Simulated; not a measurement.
Results of a calculation; reference values are marked as such.
Lr LXVIII, configuration [Kr].

Code: a radial shooting solver on a logarithmic mesh with Libxc functionals. Model: Dirac Kohn-Sham, PBE, spin-unpolarised, spherical densities, point nucleus.

Energy parts (hartree):
total: -33838.8757
kinetic: 46236.6740
electron-nucleus: -85105.5239
Hartree: 5449.5781
exchange-correlation: -419.6039

Orbitals (lengths in bohr, moments of r in powers of bohr):
\begin{tabular}{lrrr}
orbital & occ. & eigenvalue (hartree) & <r^2> \\ \hline
1s1/2 & 2 & -5810.957 & 0.0001856 \\
2s1/2 & 2 & -1260.818 & 0.002677 \\
2p1/2 & 2 & -1224.472 & 0.001794 \\
2p3/2 & 4 & -972.3748 & 0.002941 \\
3s1/2 & 2 & -438.3231 & 0.01704 \\
3p1/2 & 2 & -422.6111 & 0.01509 \\
3p3/2 & 4 & -360.7272 & 0.02062 \\
3d3/2 & 4 & -338.4309 & 0.01514 \\
3d5/2 & 6 & -326.6880 & 0.01654 \\
4s1/2 & 2 & -210.3610 & 0.06698 \\
4p1/2 & 2 & -203.3423 & 0.06462 \\
4p3/2 & 4 & -182.0055 & 0.08081 \\
4d3/2 & 0 & -172.1405 & 0.07340 \\
4d5/2 & 0 & -168.0059 & 0.07757 \\
5s1/2 & 0 & -122.9485 & 0.1904 \\
\end{tabular}

The highest occupied level is 4p3/2 at -4952.6 eV. Summed over all electrons, <r^2> = 0.9140 bohr^2, which gives a Langevin (diamagnetic) susceptibility term of -0.724 x 10^-6 cm^3/mol.

Timing: the calculation behind this took 0.1 s of wall time on one thread (processor not recorded).
